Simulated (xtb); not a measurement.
Fe, charge +2, quintet (GFN-xTB shapes and energies of metal compounds can be far from the true ones) (a state made from the parent by changing its charge; the spin is typed, not shown lowest); xtb with GFN1-xTB.

xtb was given this input:
```
$ xtb mol.xyz --gfn 1 --chrg 2 --uhf 4 --json

# file mol.xyz
1

Fe     0.00000000     0.00000000     0.00000000
```

Q: Predict the main parts of the log of this xtb run.

A: 
```
   ID    Z sym.   atoms
    1   26 Fe     1

           -------------------------------------------------
          |                Calculation Setup                |
           -------------------------------------------------

           -------------------------------------------------
          |                 G F N 1 - x T B                 |
           -------------------------------------------------

          ...................................................
          :                      SETUP                      :
          :.................................................:
          :  # basis functions                  10          :
          :  # atomic orbitals                   9          :
          :  # shells                            3          :
          :  # electrons                         6          :
          :  # halogen bonds                     0          :
          :  max. iterations                   250          :
          :  Hamiltonian                  GFN1-xTB          :
          :  restarted?                      false          :
          :  GBSA solvation                  false          :
          :  PC potential                    false          :
          :  electronic temp.          300.0000000     K    :
          :  accuracy                    1.0000000          :
          :  -> integral cutoff          0.2500000E+02      :
          :  -> integral neglect         0.1000000E-07      :
          :  -> SCF convergence          0.1000000E-05 Eh   :
          :  -> wf. convergence          0.2000000E-04 e    :
          :  Broyden damping             0.4000000          :
          :  net charge                          2          :
          :  unpaired electrons                  4          :
          ...................................................

 iter      E             dE          RMSdq      gap      omega  full diag
   1     -0.2089588 -0.208959E+00  0.212E+01    5.64       5.6  T
   2     -0.2089588  0.000000E+00  0.170E+01    5.61       5.6  T
   3     -0.2089588  0.000000E+00  0.131E+01    5.57       5.6  T
   4     -0.2089588  0.000000E+00  0.105E+01    5.55       5.6  T
   5     -0.2089588  0.000000E+00  0.836E+00    5.53       5.5  T
   6     -0.2089588  0.000000E+00  0.669E+00    5.52       5.5  T
   7     -0.2089588  0.000000E+00  0.535E+00    5.51       5.5  T
   8     -0.2089588  0.000000E+00  0.428E+00    5.50       5.5  T
[...]
         :: total energy              -0.208958793904 Eh    ::
[...]
         :: dispersion energy          0.000000000000 Eh    ::
         :: halogen bond corr.         0.000000000000 Eh    ::
         :: add. restraining           0.000000000000 Eh    ::
         :: total charge               1.999999999836 e     ::
         :::::::::::::::::::::::::::::::::::::::::::::::::::::

           -------------------------------------------------
          |                Property Printout                |
           -------------------------------------------------

    * Orbital Energies and Occupations

         #    Occupation            Energy/Eh            Energy/eV
      -------------------------------------------------------------
         1        1.2000           -2.4439085             -66.5021
         2        1.2000           -2.4439085             -66.5021
         3        1.2000           -2.4439085             -66.5021
         4        1.2000           -2.4439085             -66.5021
         5        1.2000           -2.4439085             -66.5021 (HOMO)
         6                         -2.2432025             -61.0406 (LUMO)
         7                         -1.9688997             -53.5765
         8                         -1.9688997             -53.5765
         9                         -1.9688997             -53.5765
      -------------------------------------------------------------
                  HL-Gap            0.2007060 Eh            5.4615 eV
             Fermi-level           -2.3943905 Eh          -65.1547 eV

  Mulliken/CM5 charges         n(s)   n(p)   n(d)
     1Fe    2.00000  2.00000   0.000  0.000  6.000

Wiberg/Mayer (AO) data.
largest (>0.10) Wiberg bond orders for each atom

 ---------------------------------------------------------------------------
     #   Z sym  total        # sym  WBO       # sym  WBO       # sym  WBO
 ---------------------------------------------------------------------------
     1  26 Fe   0.000
 ---------------------------------------------------------------------------

 dipole moment from electron density (au)
     X       Y       Z
   0.0000   0.0000   0.0000  total (Debye):    0.000

           -------------------------------------------------
          | TOTAL ENERGY               -0.208958793904 Eh   |
          | GRADIENT NORM               0.000000000000 Eh/α |
          | HOMO-LUMO GAP               5.461488368236 eV   |
           -------------------------------------------------

normal termination of xtb
```
